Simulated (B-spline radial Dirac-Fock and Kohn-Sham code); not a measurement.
# Photoemission from Es²⁺ at 7500 eV, detector at θ = 30°, φ = 0°

System: the Es²⁺ ion, [Rn] 5f11. Method: Dirac-Hartree-Slater photoionisation with a Latter tail; cross sections with all multipoles, angular parameters from the dipole term and its interference with E2. Computed with a radial B-spline solver. Thresholds are orbital energies of the model. For linearly polarised light dσ/dΩ = σ/(4π) [1 + β P₂(cos θ) + (δ + γ cos²θ) sin θ cos φ], with θ from the polarisation vector and φ the angle between the beam and the projection of the electron momentum on the plane normal to the polarisation. The dipole factor is 1 + βP₂ and the non-dipole term is the rest of the bracket. Open shells are filled statistically over j.

| subshell | threshold (eV) | σ (kb) | β | γ | δ | dipole factor | non-dipole term | dσ/dΩ (kb/sr) |
| --- | --- | --- | --- | --- | --- | --- | --- | --- |
| 3s | 6968.9 | 8.08 | 1.59 | 1.95 | 0.005 | 1.993 | +0.733 | 1.75 |
| 3p1/2 | 6581.0 | 12.2 | 1.14 | 0.77 | 0.118 | 1.715 | +0.349 | 2.01 |
| 3p3/2 | 5262.2 | 31.3 | 1.37 | 0.05 | 0.020 | 1.853 | +0.029 | 4.68 |
| 3d3/2 | 4640.5 | 37.6 | 1.14 | -0.07 | 0.085 | 1.713 | +0.017 | 5.18 |
| 3d5/2 | 4384.0 | 48.5 | 1.22 | 0.12 | 0.077 | 1.760 | +0.083 | 7.12 |
| 4s | 1872.0 | 2.99 | 1.70 | 0.41 | -0.008 | 2.063 | +0.149 | 0.526 |
| 4p1/2 | 1689.5 | 4.00 | 1.68 | 0.03 | -0.016 | 2.048 | +0.003 | 0.652 |
| 4p3/2 | 1331.1 | 8.56 | 1.69 | -0.05 | 0.015 | 2.056 | -0.010 | 1.39 |
| 4d3/2 | 1039.1 | 7.54 | 1.42 | 0.47 | 0.085 | 1.889 | +0.220 | 1.27 |
| 4d5/2 | 974.7 | 9.76 | 1.34 | 0.61 | 0.079 | 1.836 | +0.268 | 1.63 |
| 4f5/2 | 588.6 | 2.42 | 0.98 | 1.22 | 0.263 | 1.613 | +0.591 | 0.424 |
| 4f7/2 | 570.6 | 2.91 | 0.94 | 1.25 | 0.270 | 1.585 | +0.605 | 0.507 |
| 5s | 443.9 | 0.878 | 1.72 | 0.24 | -0.009 | 2.074 | +0.084 | 0.151 |
| 5p1/2 | 368.1 | 1.09 | 1.72 | 0.01 | -0.016 | 2.073 | -0.003 | 0.179 |
| 5p3/2 | 275.4 | 2.19 | 1.73 | -0.01 | 0.017 | 2.083 | +0.004 | 0.364 |
| 5d3/2 | 163.2 | 1.58 | 1.46 | 0.57 | 0.080 | 1.911 | +0.252 | 0.273 |
| 5d5/2 | 149.3 | 2.02 | 1.35 | 0.69 | 0.077 | 1.842 | +0.296 | 0.344 |
| 5f5/2 | 26.41 | 0.232 | 0.97 | 1.24 | 0.255 | 1.609 | +0.593 | 0.0407 |
| 5f7/2 | 24.42 | 0.270 | 0.93 | 1.27 | 0.262 | 1.580 | +0.607 | 0.0471 |
| 6s | 77.94 | 0.180 | 1.72 | 0.20 | -0.009 | 2.077 | +0.071 | 0.0308 |
| 6p1/2 | 55.07 | 0.187 | 1.72 | 0.01 | -0.015 | 2.077 | -0.003 | 0.0308 |
| 6p3/2 | 40.35 | 0.323 | 1.74 | 0.00 | 0.017 | 2.088 | +0.008 | 0.0538 |
